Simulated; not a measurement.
H2AlOS, SMILES `[OH][Al-][SH]` (charge -1, multiplicity 3).

Cartesian coordinates (Å):
SMILES: [OH][Al-][SH]
```xyz
5

O     -1.7230    -0.1223     0.3315
Al    -0.2165    -0.7706     0.9987
S      1.7543    -0.5388    -0.1353
H     -1.9375     0.7257     0.7207
H      2.1228     0.7059     0.2266
```
Charge -1, spin multiplicity 3.

Problem. Give the CASSCF energy and the corrected energy for frozen-core SC-NEVPT2@CASSCF(2e,2o)/aug-cc-pVTZ // PBE0-D3(BJ)/def2-TZVPD run with an electronic-structure code.

Solution. A triplet with two electrons in two orbitals is a single configuration, so both active orbitals are singly occupied and the CASSCF energy equals the ROHF energy.
```
Property                   Result
-------------------  ------------
CASSCF energy        -715.6014 Ha
corrected energy     -716.0987 Ha
```
